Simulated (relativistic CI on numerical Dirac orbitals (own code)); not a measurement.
# Pa⁸⁹⁺: sensitivity of the levels to the model

Base calculation: Dirac-Coulomb-Breit CI, orbitals from a KLI potential per configuration, QED by a radiative potential, unscaled Slater integrals.

Configuration list: 1s2, 1s.2s, 1s.2p, 1s.3s, 1s.3p, 1s.3d, 1s.4s, 1s.4p, 1s.4d, 1s.4f, 1s.5s, 1s.5p, 1s.5d, 1s.5f, 1s.5g, 1s.6s, 1s.6p, 1s.6d, 2s2. Levels of other configurations are missing.

The lowest level and the first level of each name with at least 55 % of one term (blank where a level has no safe partner in the second run):

| Level | Base (eV) | Shift (eV) |
| --- | --- | --- |
| 1s2 1S_0 | 0 | 0 |
| 1s.2s 3S_1 | 93636 | -10227 |
| 1s.2p 3P°_1 | 93781 | -10281 |
| 1s.2s 1S_0 | 93885 | -10369 |
| 1s.2p 3P°_0 | 93886 | -10386 |
| 1s.2p 3P°_2 | 97927 | -14427 |
| 1s.2p 1P°_1 | 97991 | -14408 |
| 1s.3s 3S_1 | 112301 | -13478 |
| 1s.3p 3P°_1 | 112338 | -13490 |
| 1s.3p 3P°_0 | 112365 | -13516 |
| 1s.3s 1S_0 | 112367 | -13516 |
| 1s.3p 3P°_2 | 113575 | -14726 |
| 1s.3d 3D_2 | 113583 | -14719 |
| 1s.3d 3D_1 | 113591 | -14727 |
| 1s.3p 1P°_1 | 113594 | -14724 |
| 1s.3d 3D_3 | 113902 | -15038 |
| 1s.3d 1D_2 | 113907 | -15042 |
| 1s.4s 3S_1 | 118630 | -14425 |
| 1s.4p 3P°_1 | 118644 | -14429 |
| 1s.4p 3P°_0 | 118655 | -14440 |
| 1s.4s 1S_0 | 118656 | -14440 |
| 1s.4p 3P°_2 | 119160 | -14945 |

At this charge energies of transitions that change n are usually good to better than 1 %, and those within a shell (Δn = 0) to a few per cent.

(1) One thing was changed in a second run, which moved the levels as shown. Which?
A. Breit term removed
B. one mean potential for all configurations
C. QED terms removed
D. configuration mixing switched off
E. P86 correlation estimate
F. non-relativistic limit

## Answers

(1) F. Non-relativistic limit. Without relativity the fine structure collapses and s electrons lose their extra binding.

LS names give the leading component of a level, which can be under half, so a name can repeat, a term be missing and a line seem to break the LS rules.

Of two timed runs behind this, the shorter needed 0.26 s of wall time and the longer 2.2 s, on one thread (processor not recorded).
